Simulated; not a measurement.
CH5FNSi (`[CH2][SiH](N)F`) radical. The species carries charge 0 and has multiplicity 2.

Z-matrix (Å, degrees):
```
Si
N 1 1.699
F 1 1.607 2 114.5
C 1 1.832 2 109.8 3 119.3
H 1 1.483 2 106.8 3 -115.8
H 2 1.007 1 121.1 3 77.8
H 2 1.007 1 121.8 3 -74.2
H 4 1.085 1 122.4 2 -143.9
H 4 1.085 1 122.5 2 40.1
```

Question: List the harmonic frequencies (cm⁻¹, unscaled) at PBE0-D4/def2-TZVP. (Estimate.)

Answer: the program gave: 132, 211, 267, 301, 339, 391, 592, 707, 740, 745, 834, 879, 915, 950, 1392, 1582, 2228, 3149, 3245, 3611, 3706.

Question: Is this a minimum?

Answer: Yes, all 21 modes are real.

Question: Give the ideal-gas thermochemistry at 298.15 K and 1 bar (rigid rotor, harmonic oscillator; point group C1, symmetry number 1).

Answer: Zero-point energy 161.0 kJ/mol; H(298) − E = 180.1 kJ/mol; entropy 324.9 J/(mol·K), of which translation 163.2, rotation 105.3, vibration 50.6, electronic 5.8; G(298) − E = 83.2 kJ/mol.

Wall-clock times of runs on this molecule (9 atoms): PBE0-D4/def2-TZVP relaxation, 29 s; PBE0-D4/def2-TZVP vibrational analysis, 91 s. They ran on 4 threads of Arm Neoverse V1. The hosts were shared with other jobs. The program was a development build.
